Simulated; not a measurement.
Input:

Input:
```yaml
crystal:
  periodic: [false, false, false]
  atoms:
    - {symbol: C, position_ang: [1.65497414, 1.14071276, 0.51870151]}
    - {symbol: C, position_ang: [0.66057058, 0.46545196, 0.18149034]}
    - {symbol: C, position_ang: [-0.44077958, -0.31368938, -0.14139079]}
    - {symbol: O, position_ang: [-1.06805243, -0.39645145, -1.20753441]}
    - {symbol: H, position_ang: [-0.80398366, -0.96891767, 0.72168855]}
basis:
  gaussian:
    orbitals: def2-TZVP
hamiltonian:
  xc: b3lyp
  dispersion: d3bj
total_charge: -1
relax: {f_tol: 0.002, max_steps: 150}
```

Problem. What final total energy does it print?

Solution. -190.15427 Eh (B3LYP-D3(BJ)/def2-TZVP). The basis has 130 functions.

It need not be the lowest isomer of its formula. Whether it binds its extra electron was not tested at this geometry.
